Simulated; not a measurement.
A set of 12 reactions (ligand exchange), with CCSD(T)/CBS values in kJ/mol:

| reaction | ΔE |
| --- | --- |
| `C[O][SnH]([SH])[O]C` + HCl → `C[O][SnH]([SH])[Cl]` + CH₃OH | -68.0 |
| `CC#CC[SiH3]` + `NCF` → `FCN[SiH3]` + `CC#CC` | -44.2 |
| `[CH3][Al]([F])[GeH3]` + HI → `[CH3][Al]([F])[I]` + GeH₄ | -130.1 |
| `[F][Ga]([F])[F]` + `O[SiH3]` → `[F][Ga]([F])[O][SiH3]` + H–F | -3.0 |
| `[SH][In]([SH])[SH]` + HCl → `[SH][In]([SH])[Cl]` + H₂S | -25.7 |
| `Cl[SiH2][SeH]` + H₂Te → `[SeH][SiH2][TeH]` + HCl | 27.3 |
| `[CH3][SnH]([NH2])[OH]` + H₂S → `[NH2][SnH]([OH])[SH]` + CH₄ | -81.4 |
| `[SiH3]/C=C/Br` + `O[Si]S` → `[SiH3]O[Si]S` + `C=CBr` | -94.8 |
| `CBC(C)C` + HCl → `CC(C)BCl` + CH₄ | -104.4 |
| `C=N[SiH2]C` + NH₃ → `C=N[SiH2]N` + CH₄ | -58.7 |
| `N[SiH]([SiH3])BF` + HCl → `N[SiH]([SiH3])Cl` + `BF` | -139.5 |
| `[CH3][SnH]([F])[CH2]Cl` + HBr → `[CH3][SnH]([F])[Br]` + `CCl` | -131.0 |

Program: an electronic-structure code. Geometries: PBE0-D4/def2-TZVP. ΔE: electronic, gas phase. CCSD(T)/CBS adds triple-zeta CCSD(T) − MP2 to the extrapolated MP2 energy (def2 sets, frozen cores). This one scheme is used for every species. DFT in def2-TZVPP. def2 core potentials past Kr. For Br, Ga, Ge, I, In, Se, Sn, Te outer-core shells are correlated without core-valence functions, which leaves a few kJ/mol of doubt a bond. Scalar relativity is left out up to krypton. Each species was taken in one conformer, which may not be the lowest.

Task: Give the mean, mean absolute and largest difference (level minus CCSD(T)/CBS, kJ/mol) for: PBE-D4, r2SCAN-D4, PBE0-D4, ωB97M-V, B2PLYP, PBE0, MP2/def2-TZVPP, SCS-MP2/def2-TZVPP, CCSD/def2-TZVPP, CCSD(T)/def2-TZVPP, MP2/def2-QZVPP, SCS-MP2/def2-QZVPP, HF/CBS(def2), MP2/CBS(def2). (An estimate is asked.)

Result: the program gave:
| level | mean | mean absolute | largest |
| --- | --- | --- | --- |
| PBE-D4 | 4.9 | 7.5 | 15.8 |
| r2SCAN-D4 | 0.3 | 4.4 | 12.2 |
| PBE0-D4 | 1.7 | 5.2 | -9.4 |
| ωB97M-V | 0.7 | 2.9 | 10.4 |
| B2PLYP | -0.8 | 3.9 | 10.5 |
| PBE0 | 1.8 | 5.7 | -11.6 |
| MP2/def2-TZVPP | -1.1 | 3.0 | -8.3 |
| SCS-MP2/def2-TZVPP | -1.0 | 3.6 | -7.4 |
| CCSD/def2-TZVPP | 1.6 | 2.8 | 6.0 |
| CCSD(T)/def2-TZVPP | 2.4 | 2.6 | 7.0 |
| MP2/def2-QZVPP | -2.6 | 3.1 | -10.8 |
| SCS-MP2/def2-QZVPP | -2.5 | 3.6 | -9.8 |
| HF/CBS(def2) | -9.2 | 14.3 | -26.4 |
| MP2/CBS(def2) | -3.5 | 3.9 | -12.3 |

The largest T1 diagnostic in the set is 0.015, for `O[Si]S` (customary mark 0.02).

CCSD(T)/CBS is a level of theory with its own doubt, and the functionals carry their triple-zeta basis error, so these figures describe this set and don't rank the functionals.

Wall times of runs on species here (2 to 16 atoms): PBE-D4/def2-TZVPP single point (41 runs), 0.2 to 9 s each on 2 to 4 threads, plus one NVIDIA H100 GPU for one of the runs; B97M-V/def2-TZVPP single point (36 runs), 0.45 to 27 s each on 2 to 4 threads; MP2/def2-QZVPP single point (26 runs), 3.3 to 36 s each on 2 to 4 threads, plus one NVIDIA H100 GPU for 3 of the runs; PBE0-D4/def2-TZVP vibrational analysis (36 runs), 1.2 s to 4.8 min each on 2 to 4 threads, plus one NVIDIA H100 GPU for one of the runs. They ran on various AMD EPYC, Arm Neoverse and Intel Xeon processors (where recorded). Some hosts and some GPUs were shared with other jobs. The program was a development build.
